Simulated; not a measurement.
Ideal-gas functions of `O[CH](F)[SnH3]` at 400 K and 1 bar, from a frequency run at PBE0-D4/def2-TZVP.

Molar mass 170.76 g/mol, point group C1 (symmetry number 1), electronic degeneracy 1, moments of inertia 59.872, 251.186, 292.146 u Å². Harmonic wavenumbers (cm⁻¹, unscaled): 78, 181, 212, 360, 425, 443, 568, 617, 673, 718, 722, 996, 1129, 1219, 1326, 1424, 1927, 1950, 1961, 3092, 3832.

Use S(trans) = R[1.5 ln M + 2.5 ln T − 1.1517]; rotational temperatures θ = 24.2544 K / I; S(rot) = R[ln(√π/σ · √(T³/θAθBθC)) + 1.5]; for each mode x = 1.438777 ν̃/T, S = R[x/(eˣ − 1) − ln(1 − e⁻ˣ)] and H = RT x/(eˣ − 1); 1 cm⁻¹ = 0.0119627 kJ/mol; R = 8.31446 J/(mol·K).

Q: By hand: the entropy, in J/(mol·K).

A: Translation 179.1. Rotation: θ = 0.4051, 0.0966, 0.083 K, giving 115.8. Vibration, mode by mode: 18.91, 12.03, 10.77, 6.72, 5.55, 5.27, 3.68, 3.21, 2.74, 2.41, 2.38, 1.09, 0.74, 0.56, 0.41, 0.31, 0.06, 0.06, 0.06, 0.00, 0.00, in all 77.0. Electronic 0.0. Sum 371.9 J/(mol·K).

Q: By hand: H − E and G − E in kJ/mol, counted from the electronic energy.

A: Zero-point energy ½ × 23853 × 0.0119627 = 142.7; thermal vibration 17.0; translation, rotation and pV give 4 RT = 13.3. H − E = 173.0 kJ/mol, and G − E = 173.0 − 400 × 371.9/1000 = 24.2 kJ/mol.

Vibration gives 21 % of the entropy, 18.9 J/(mol·K) of it from the mode under 150 cm⁻¹: soft modes count most, and the harmonic formula is weakest for them. The sum counts one conformer and one mirror image; others add a mixing term.

Wall times of runs on this molecule (9 atoms): PBE0-D4/def2-TZVP relaxation, 34 s; PBE0-D4/def2-TZVP vibrational analysis, 89 s. They ran on 4 threads of Arm Neoverse V2. The hosts were shared, and the program was a development build.
